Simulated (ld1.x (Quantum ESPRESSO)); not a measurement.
**Logarithmic derivatives: Th (Z = 90), PAW**

* Element: thorium
* Generator: ld1.x (Quantum ESPRESSO) 7.5
* Type: PAW
* Functional: LDA (PZ)
* Relativity: scalar-relativistic
* Frozen core: [Xe] 4f14 5d10
* Valence charge: 12
* Reference configuration: 5f0 6s2 6p6 6d2 7s1 7p1
* Partial waves: 6s (bound): rcut 2.55, rcutus 2.90 bohr; 7s (bound): rcut 2.55, rcutus 2.90 bohr; 6p (bound): rcut 2.45, rcutus 3.40 bohr; 7p (bound): rcut 2.45, rcutus 3.40 bohr; 6d (bound): rcut 2.10, rcutus 2.70 bohr; 6d channel at 0.35 Ry: rcut 2.10, rcutus 2.70 bohr; 5f (bound, empty): rcut 1.15, rcutus 1.25 bohr; 5f channel at 4.15 Ry: rcut 1.15, rcutus 1.25 bohr
* Local potential: all-electron potential smoothed inside 2.65 bohr (lloc = -1)
* Core correction: Bessel-smoothed model core, default radius (core density twice the valence density)
* Augmentation charge: BESSEL, radius 0.90 bohr

The phase is arctan(r·u′/u) with u = r·R(r), unwrapped; energies in Ry, scanned from -5 to 5 Ry. A pole is an energy at which the radial function vanishes at the test radius. The pseudo phase is shifted by a multiple of π to meet the all-electron one at the reference energy, and phase errors are pseudo minus all-electron; the curves can meet again beyond the range given. Levels narrower than the energy grid can be missing from the lists of poles. n/a: not evaluated, since a narrow level or a reset projector energy made the automatic matching unsafe.

```csv
channel,radius (bohr),reference energy (Ry),"poles, all-electron","poles, pseudo",unbroken range about the reference energy with phases within 0.05 rad,phase error 1 Ry above the reference energy (rad)
s,3.69,-0.40,0.85,0.85,n/a,n/a
p,3.69,-0.14,"-1.76, 2.02","-2.70, -1.76, 1.83",-1.9 to 3.5,-0.029
d,3.69,-0.31,"0.13, 3.90","0.13, 3.80",the whole range,-0.000
f,3.69,-0.39,"-0.34, 2.37","-0.34, 2.37",the whole range,+0.002
```

The ghost test of this file was not conclusive. Its overlap operator is not positive definite in a basis up to 400 Ry (lowest eigenvalue p -0.20), so the file is unfit for use: the generalised eigenproblem breaks down once the basis is large enough, and its test numbers describe a broken file.

Phases in the p channel:

```tsv
E (Ry)	all-electron	pseudo
-5.00	1.441	4.585
-4.74	1.436	4.581
-4.48	1.432	4.577
-4.22	1.427	4.572
-3.96	1.421	4.568
-3.70	1.414	4.563
-3.44	1.406	4.558
-3.18	1.396	4.556
-2.92	1.384	4.570
-2.66	1.368	1.206
-2.40	1.342	1.308
-2.14	1.284	1.261
-1.88	0.045	-0.014
-1.62	-1.697	-1.703
-1.36	-1.770	-1.776
-1.10	-1.817	-1.822
-0.84	-1.869	-1.873
-0.58	-1.941	-1.944
-0.32	-2.062	-2.063
-0.06	-2.312	-2.312
0.20	-2.949	-2.967
0.46	-3.871	-3.912
0.72	-4.301	-4.333
0.98	-4.480	-4.507
1.24	-4.575	-4.600
1.50	-4.635	-4.659
1.76	-4.678	-4.702
2.02	-4.712	-4.737
2.28	-4.742	-4.769
2.54	-4.770	-4.799
2.80	-4.799	-4.831
3.06	-4.831	-4.868
3.32	-4.871	-4.914
3.58	-4.926	-4.978
3.84	-5.014	-5.076
4.10	-5.189	-5.256
4.36	-5.664	-5.656
4.62	-6.767	-6.474
4.88	-7.354	-7.127
```

Timing: the run behind this needed 2.2 s of wall time on one thread (processor not recorded).
